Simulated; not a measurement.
# Nudged elastic band run: BF₂H₃OS

Input file:

```yaml
crystal:
  periodic: [false, false, false]
  atoms:
    - { symbol: B, position_ang: [-0.018137, -0.426258, 0.239974] }
    - { symbol: O, position_ang: [-0.594562, -1.077189, 1.249218] }
    - { symbol: H, position_ang: [-1.534028, -1.152538, 1.185259] }
    - { symbol: F, position_ang: [1.278803, -0.249233, 0.232614] }
    - { symbol: F, position_ang: [-0.705542, -0.002438, -0.798207] }
    - { symbol: S, position_ang: [-0.112696, 2.672001, 1.665816] }
    - { symbol: H, position_ang: [0.702928, 3.050844, 0.679435] }
    - { symbol: H, position_ang: [0.875534, 2.213109, 2.436592] }
basis:
  gaussian: { orbitals: def2-SVP }
hamiltonian:
  xc: hf
neb:
  order_check: false
  images: 5
  f_tol: 0.05
  max_iterations: 60
  final_atoms:
    - { symbol: B, position_ang: [0.1415515, 0.77095446, -0.11042563] }
    - { symbol: O, position_ang: [-0.34818314, -0.32592231, 2.06555105] }
    - { symbol: H, position_ang: [-0.85379163, -1.11842028, 1.95964563] }
    - { symbol: F, position_ang: [1.26449364, 0.11036132, -0.22310627] }
    - { symbol: F, position_ang: [-0.95450327, 0.2351083, -0.59303232] }
    - { symbol: S, position_ang: [0.10324828, 2.51493932, 0.42201249] }
    - { symbol: H, position_ang: [1.39603967, 2.6053412, 0.73797849] }
    - { symbol: H, position_ang: [-0.85655504, 0.23593599, 2.63207756] }
  initial_path:
    images:
      - { positions_ang: [[-0.018137, -0.426258, 0.239974], [-0.594562, -1.077189, 1.249218], [-1.534028, -1.152538, 1.185259], [1.278803, -0.249233, 0.232614], [-0.705542, -0.002438, -0.798207], [-0.112696, 2.672001, 1.665816], [0.702928, 3.050844, 0.679435], [0.875534, 2.213109, 2.436592]] }
      - { positions_ang: [[0.06257695, -0.30127777, 0.18493538], [-0.48860248, -0.69957941, 1.41905999], [-1.4404063, -0.83178572, 1.40229081], [1.35486844, -0.20267931, 0.07848007], [-0.69818582, -0.02605216, -0.82660809], [-0.01205449, 2.46833176, 1.32793205], [0.58665503, 2.75702232, 1.13233034], [0.52744865, 1.86431827, 2.17228046]] }
      - { positions_ang: [[0.14329089, -0.17629753, 0.12989676], [-0.38264295, -0.32196982, 1.58890197], [-1.34678459, -0.51103344, 1.61932262], [1.43093388, -0.15612561, -0.07565386], [-0.69082964, -0.04966631, -0.85500919], [0.08858703, 2.26466252, 0.9900481], [0.47038207, 2.46320065, 1.58522569], [0.17936331, 1.51552755, 1.90796891]] }
      - { positions_ang: [[0.22400484, -0.0513173, 0.07485814], [-0.27668343, 0.05563976, 1.75874396], [-1.25316289, -0.19028116, 1.83635443], [1.50699933, -0.10957192, -0.2297878], [-0.68347346, -0.07328047, -0.88341028], [0.18922854, 2.06099329, 0.65216414], [0.3541091, 2.16937897, 2.03812103], [-0.16872204, 1.16673682, 1.64365737]] }
      - { positions_ang: [[0.19652039, 0.22277329, 0.01309688], [-0.30051667, -0.07154759, 1.86101299], [-1.12003913, -0.49966087, 1.8774515], [1.4261641, -0.03626084, -0.22756062], [-0.77381673, 0.02951579, -0.78661763], [0.16056846, 2.21230863, 0.57544692], [0.70141929, 2.31469971, 1.60474018], [-0.3979997, 0.85646988, 1.97313077]] }
      - { positions_ang: [[0.16903595, 0.49686388, -0.04866437], [-0.3243499, -0.19873495, 1.96328202], [-0.98691538, -0.80904057, 1.91854857], [1.34532887, 0.03705024, -0.22533344], [-0.86416, 0.13231204, -0.68982497], [0.13190837, 2.36362397, 0.49872971], [1.04872948, 2.46002046, 1.17135934], [-0.62727737, 0.54620294, 2.30260416]] }
      - { positions_ang: [[0.1415515, 0.77095446, -0.11042563], [-0.34818314, -0.32592231, 2.06555105], [-0.85379163, -1.11842028, 1.95964563], [1.26449364, 0.11036132, -0.22310627], [-0.95450327, 0.2351083, -0.59303232], [0.10324828, 2.51493932, 0.42201249], [1.39603967, 2.6053412, 0.73797849], [-0.85655504, 0.23593599, 2.63207756]] }
```

Launched with:

```bash
$ dft run input.yaml --threads 1 --pin off --max-ram 2048MiB --backend cpu --events-out ev --progress --plain --runs-dir out
```

Output, in part (warnings, iteration lines, the closing report on the highest movable image, with atoms numbered from 0):

```
NEB end point (image 0): max|allowed force component| = 1.577e-2 eV/Å (the criterion of neb.relax_end_points is 1.000e-2)
NEB end point (image 6): max|allowed force component| = 2.837e-2 eV/Å (the criterion of neb.relax_end_points is 1.000e-2)
NEB iter   1: max|band force component| = 1.095e2 eV/Å  barrier→ = 23.7550 eV  barrier← = 22.8528 eV  Δτ_max = 0.1994 Å  (249 SCF iters)
NEB iter   2: max|band force component| = 5.445e1 eV/Å  barrier→ = 10.7021 eV  barrier← = 9.7998 eV  Δτ_max = 0.1993 Å  (205 SCF iters)
NEB iter   3: max|band force component| = 2.405e1 eV/Å  barrier→ = 4.5555 eV  barrier← = 3.6533 eV  Δτ_max = 0.1957 Å  (191 SCF iters)
NEB iter   4: max|band force component| = 9.100e0 eV/Å  barrier→ = 2.7047 eV  barrier← = 1.8025 eV  Δτ_max = 0.1988 Å  (195 SCF iters)
NEB iter   5: max|band force component| = 4.364e0 eV/Å  barrier→ = 1.8342 eV  barrier← = 0.9320 eV  Δτ_max = 0.1890 Å  (186 SCF iters)
NEB iter   6: max|band force component| = 1.881e0 eV/Å  barrier→ = 1.6476 eV  barrier← = 0.7454 eV  Δτ_max = 0.1910 Å  (183 SCF iters)
NEB iter   7: max|band force component| = 2.443e0 eV/Å  barrier→ = 1.6274 eV  barrier← = 0.7252 eV  Δτ_max = 0.0998 Å  (187 SCF iters)
NEB iter   8: max|band force component| = 1.613e0 eV/Å  barrier→ = 1.6428 eV  barrier← = 0.7406 eV  Δτ_max = 0.1020 Å  (188 SCF iters)
NEB iter   9: max|band force component| = 1.522e0 eV/Å  barrier→ = 1.6601 eV  barrier← = 0.7579 eV  Δτ_max = 0.0999 Å  (185 SCF iters)
NEB iter  10: max|band force component| = 9.039e-1 eV/Å  barrier→ = 1.6831 eV  barrier← = 0.7809 eV  CI = image 4  Δτ_max = 0.2000 Å  (182 SCF iters)
NEB iter  11: max|band force component| = 2.411e0 eV/Å  barrier→ = 1.7462 eV  barrier← = 0.8440 eV  CI = image 4  Δτ_max = 0.1002 Å  (185 SCF iters)
NEB iter  12: max|band force component| = 2.183e0 eV/Å  barrier→ = 1.7610 eV  barrier← = 0.8588 eV  CI = image 4  Δτ_max = 0.1973 Å  (182 SCF iters)
NEB iter  13: max|band force component| = 2.076e0 eV/Å  barrier→ = 1.7662 eV  barrier← = 0.8639 eV  CI = image 4  Δτ_max = 0.1961 Å  (183 SCF iters)
NEB iter  14: max|band force component| = 1.874e0 eV/Å  barrier→ = 1.8507 eV  barrier← = 0.9484 eV  CI = image 4  Δτ_max = 0.2000 Å  (182 SCF iters)
NEB iter  15: max|band force component| = 1.075e0 eV/Å  barrier→ = 2.1131 eV  barrier← = 1.2109 eV  CI = image 4  Δτ_max = 0.1766 Å  (181 SCF iters)
NEB iter  16: max|band force component| = 1.304e0 eV/Å  barrier→ = 2.2609 eV  barrier← = 1.3587 eV  CI = image 4  Δτ_max = 0.0873 Å  (180 SCF iters)
NEB iter  17: max|band force component| = 4.886e-1 eV/Å  barrier→ = 2.1646 eV  barrier← = 1.2624 eV  CI = image 4  Δτ_max = 0.0844 Å  (186 SCF iters)
NEB iter  18: max|band force component| = 3.133e-1 eV/Å  barrier→ = 2.1267 eV  barrier← = 1.2245 eV  CI = image 4  Δτ_max = 0.0658 Å  (185 SCF iters)
NEB iter  19: max|band force component| = 3.816e-1 eV/Å  barrier→ = 2.1116 eV  barrier← = 1.2093 eV  CI = image 4  Δτ_max = 0.0329 Å  (185 SCF iters)
NEB iter  20: max|band force component| = 3.813e-1 eV/Å  barrier→ = 2.1041 eV  barrier← = 1.2019 eV  CI = image 4  Δτ_max = 0.0534 Å  (187 SCF iters)
NEB iter  21: max|band force component| = 2.697e-1 eV/Å  barrier→ = 2.0915 eV  barrier← = 1.1892 eV  CI = image 4  Δτ_max = 0.0318 Å  (185 SCF iters)
NEB iter  22: max|band force component| = 1.630e-1 eV/Å  barrier→ = 2.0853 eV  barrier← = 1.1831 eV  CI = image 4  Δτ_max = 0.0256 Å  (187 SCF iters)
NEB iter  23: max|band force component| = 8.142e-2 eV/Å  barrier→ = 2.0828 eV  barrier← = 1.1806 eV  CI = image 4  Δτ_max = 0.0146 Å  (185 SCF iters)
NEB iter  24: max|band force component| = 7.413e-2 eV/Å  barrier→ = 2.0813 eV  barrier← = 1.1791 eV  CI = image 4  Δτ_max = 0.0133 Å  (190 SCF iters)
NEB iter  25: max|band force component| = 4.526e-2 eV/Å  barrier→ = 2.0807 eV  barrier← = 1.1785 eV  CI = image 4  Δτ_max = 0.0000 Å  (486 SCF iters)
Total energy: -18978.74935893 eV, -697.4561746823 hartree
Atom 0 at     0.118386     0.234305     0.274530 Å, force    -0.014829     0.001538     0.004747 eV/Å
Atom 1 at    -0.340789    -0.181137     1.632147 Å, force    -0.011209     0.004960    -0.031214 eV/Å
Atom 2 at    -1.119109    -0.727155     1.630210 Å, force     0.009487    -0.008313     0.024494 eV/Å
Atom 3 at     1.387099    -0.049045     0.021976 Å, force     0.009138    -0.010783    -0.004359 eV/Å
Atom 4 at    -0.786667    -0.041855    -0.663582 Å, force     0.013889     0.005560    -0.006737 eV/Å
Atom 5 at    -0.078783     2.291859     0.863749 Å, force    -0.001189     0.007512    -0.001468 eV/Å
Atom 6 at     1.164899     2.466125     1.319940 Å, force     0.003267    -0.000609    -0.002908 eV/Å
Atom 7 at    -0.452735     1.035201     1.811731 Å, force    -0.008554     0.000135     0.017444 eV/Å
Dipole moment:    -0.275380    -0.106951     0.550603 e Å
```

It converged. Neighbouring images differ by up to 1.8 eV, so the band resolves the path poorly. A vibrational analysis at the climbing image gives one clearly imaginary mode, 1764i cm⁻¹: a first-order saddle point. The orbitals stay closed-shell, which can raise the energy where a bond breaks towards radicals; this wasn't checked here.

Final band (atoms are numbered from 1 in the order of the input):

```json
{"image": "0", "path coordinate (Å)": "0.00", "energy (kJ/mol)": "0.0", "B1–O2 (Å)": "1.33", "S6–H8 (Å)": "1.33", "B1–S6 (Å)": "3.41"}
{"image": "1", "path coordinate (Å)": "0.86", "energy (kJ/mol)": "0.3", "B1–O2 (Å)": "1.33", "S6–H8 (Å)": "1.33", "B1–S6 (Å)": "3.45"}
{"image": "2", "path coordinate (Å)": "1.72", "energy (kJ/mol)": "2.3", "B1–O2 (Å)": "1.34", "S6–H8 (Å)": "1.33", "B1–S6 (Å)": "3.36"}
{"image": "3", "path coordinate (Å)": "2.58", "energy (kJ/mol)": "27.7", "B1–O2 (Å)": "1.35", "S6–H8 (Å)": "1.34", "B1–S6 (Å)": "2.89"}
{"image": "4", "path coordinate (Å)": "3.43", "energy (kJ/mol)": "200.8", "B1–O2 (Å)": "1.49", "S6–H8 (Å)": "1.62", "B1–S6 (Å)": "2.15"}
{"image": "5", "path coordinate (Å)": "4.34", "energy (kJ/mol)": "95.2", "B1–O2 (Å)": "1.81", "S6–H8 (Å)": "2.62", "B1–S6 (Å)": "1.88"}
{"image": "6", "path coordinate (Å)": "5.24", "energy (kJ/mol)": "87.1", "B1–O2 (Å)": "2.49", "S6–H8 (Å)": "3.32", "B1–S6 (Å)": "1.82"}
```

The run took 2.6 min on 1 thread of Arm Neoverse V2 (shared host), peak memory 0.16 GiB.
